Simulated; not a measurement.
All-electron atom: the fermium ion Fm90+ in [Ne] (the NIST ground configuration).

Calculated with a radial shooting solver on a logarithmic mesh with Libxc functionals: Dirac Kohn-Sham, relativistic LDA (MacDonald-Vosko exchange, VWN5 correlation), spin-unpolarised, spherical densities, finite nucleus; Fermi nuclear charge, rms radius 5.89 fm (estimated from 0.836 A^(1/3) + 0.57 fm).

Energy parts (hartree):
part                       energy
total                 -22082.0310
kinetic                30425.1388
electron-nucleus      -53607.0094
Hartree                 1223.7781
exchange-correlation    -123.9385

Orbitals (lengths in bohr, moments of r in powers of bohr):
1s1/2: occ. 2; eigenvalue (hartree) -5552.392; <r> 0.01206; <r^2> 0.0002069; <1/r> 142.6
2s1/2: occ. 2; eigenvalue (hartree) -1349.015; <r> 0.04908; <r^2> 0.002924; <1/r> 37.34
2p1/2: occ. 2; eigenvalue (hartree) -1323.930; <r> 0.03914; <r^2> 0.001961; <1/r> 37.30
2p3/2: occ. 4; eigenvalue (hartree) -1105.746; <r> 0.05003; <r^2> 0.003042; <1/r> 25.45

The highest occupied level is 2p3/2 at -30089 eV. The density falls to 0.001 e/bohr^3 at r = 0.24 bohr. The electron density at the nucleus is 1.134e+07 e/bohr^3. Summed over all electrons, <r^2> = 0.02235 bohr^2, which gives a Langevin (diamagnetic) susceptibility term of -0.0177 x 10^-6 cm^3/mol.

The calculation behind this took 0.03 s of wall time on one thread (processor not recorded).
